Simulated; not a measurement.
Neutral flerovium, 114 electrons, occupied as [Rn] 5f14 6d10 7s2 7p2 (a chosen configuration; the ground configuration is not known). All-electron calculation, Dirac Kohn-Sham, AM05, spin-unpolarised, spherical densities, finite nucleus; open shells fill j = l - 1/2 first; Fermi nuclear charge, rms radius 6.1 fm (estimated from 0.836 A^(1/3) + 0.57 fm). Program: a radial shooting solver on a logarithmic mesh with Libxc functionals.

Normalised radial functions P(r) = r R(r) (large component), r in bohr:

```
   r/bohr * 6d3/2, o 6d5/2, + 7p1/2 (the largest magnitude, 0.945, reaches the edge; | marks zero, & curves that meet)
 0.001197                             &+
 0.001965                             &+
 0.003227                             &+
 0.005342                             & +
 0.008772                             & +
   0.0144                             |&+
  0.02384                             | &*
  0.03916                            +|   o*
   0.0643                          +  |      &
   0.1064                             +*o
   0.1748                    *o       |   +
    0.287                         + o *
   0.4751                           + |            o*
   0.7802                   *  o      |        +
    1.281  *o                   +     |
    2.121          + o *              |
    3.483               +        o *  |
    5.719                         +   &
    9.467                             &
    15.55                             &
```

6d3/2: eigenvalue -17.072 eV, 3 radial nodes at r = 0.112, 0.286, 0.666 bohr, <r> = 1.50 bohr, 90 % of the charge inside 2.23 bohr. 6d5/2: eigenvalue -12.780 eV, 3 radial nodes at r = 0.118, 0.299, 0.697 bohr, <r> = 1.62 bohr, 90 % of the charge inside 2.43 bohr. 7p1/2: eigenvalue -4.902 eV, 5 radial nodes at r = 0.0341, 0.105, 0.240, 0.503, 1.12 bohr, <r> = 2.80 bohr, 90 % of the charge inside 4.25 bohr.

Cost: the run behind this took 0.32 s (wall time) on one thread (processor not recorded).
